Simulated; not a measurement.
Reaction (formal exchange of groups at the Al–F bond): `[OH][Al]([OH])[F]` + `FCOC(F)[SiH3]` → `[OH][Al]([OH])[SiH3]` + `FCOC(F)F`

Isolated molecules relaxed with PBE0-D4/def2-TZVP; ΔE leaves out vibrations. CBS: MP2 limit from def2 TZ/QZ plus the TZ coupled-cluster correction, frozen cores. Each species was taken in one conformer, which may not be the lowest.

| species | CCSD(T)/CBS(def2) energy (Eh) |
| --- | --- |
| `[OH][Al]([OH])[F]` | -493.56273 |
| `FCOC(F)[SiH3]` | -643.51755 |
| `[OH][Al]([OH])[SiH3]` | -684.56481 |
| `FCOC(F)F` | -452.44638 |

Question: Work out ΔE.

Answer: ΔE = (-684.56481) + (-452.44638) − (-493.56273) − (-643.51755) = 0.06909 Eh = +43.4 kcal/mol.

Largest T1 diagnostic among the species: 0.013.

In def2-TZVPP, CCSD(T) changes the Hartree–Fock value by +0.9 kcal/mol (the triples alone add −0.3 kcal/mol) and MP2 changes it by +4.5 kcal/mol.

Wall-clock times of runs on species here: CCSD(T)/def2-TZVPP single point (4 runs), 27 s to 8.3 min each. They ran on 2 to 4 threads of Arm Neoverse V1 or Arm Neoverse V2 (where recorded). Some shared hosts; development build.
